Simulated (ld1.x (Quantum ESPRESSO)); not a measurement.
**Building the PAW potential for U (PBEsol, non-relativistic).**

uranium (U), PAW, made with ld1.x (Quantum ESPRESSO) 7.5 (PBEsol, non-relativistic). Core [Xe] 4f14 5d10, reference 5f3 6s2 6p6 6d1.5 7s1.5 7p0. Waves: 6s (bound): rcut 2.30, rcutus 2.45 bohr; 7s (bound): rcut 2.30, rcutus 2.45 bohr; 6p (bound): rcut 3.15, rcutus 3.55 bohr; 7p (bound, empty): rcut 3.15, rcutus 3.55 bohr; 6d (bound): rcut 2.70, rcutus 3.75 bohr; 6d channel at 0.15 Ry: rcut 2.70, rcutus 3.75 bohr; 5f (bound): rcut 1.10, rcutus 1.45 bohr; 5f channel at 3.5 Ry: rcut 1.10, rcutus 1.45 bohr. Local part: all-electron potential smoothed inside 2.75 bohr (lloc = -2). Core correction: Bessel-smoothed model core, default radius (core density twice the valence density). Augmentation charge: GAUSS, radius 0.80 bohr.

Poles of the logarithmic derivatives, all-electron (AE) and pseudo (PS). s: poles at -2.6, 0.9 (AE) and -2.6, 0.9, 4.6 (PS) Ry. p: poles at -1.5, 1.6 (AE) and -1.5, 1.0, 5.0 (PS) Ry. d: poles at 0.0, 3.0 (AE) and 0.0, 2.5 (PS) Ry. f: poles at -0.6, 1.8 (AE) and -0.6, 1.8 (PS) Ry. Test radius 4.04 bohr.

- Cutoffs needed: 70 Ry and 100 Ry (the cutoffs (Ry, on a coarse ladder) from which the occupation-weighted sum of valence levels, in a spherical-Bessel basis at the reference potential, stays within 10 and 1 mRy of its value at 400 Ry)
- Ghost test: no extra level below or beside the all-electron valence levels (s, p, d, f tested) (spherical-Bessel basis up to 400 Ry, 20 bohr box)
- Configuration tests: test run stopped at test 1 of 7 (negative rho)
- Lowest eigenvalue of the overlap operator: 0.10 (p channel)

The calculation behind this took 1.5 s on one thread (processor not recorded).
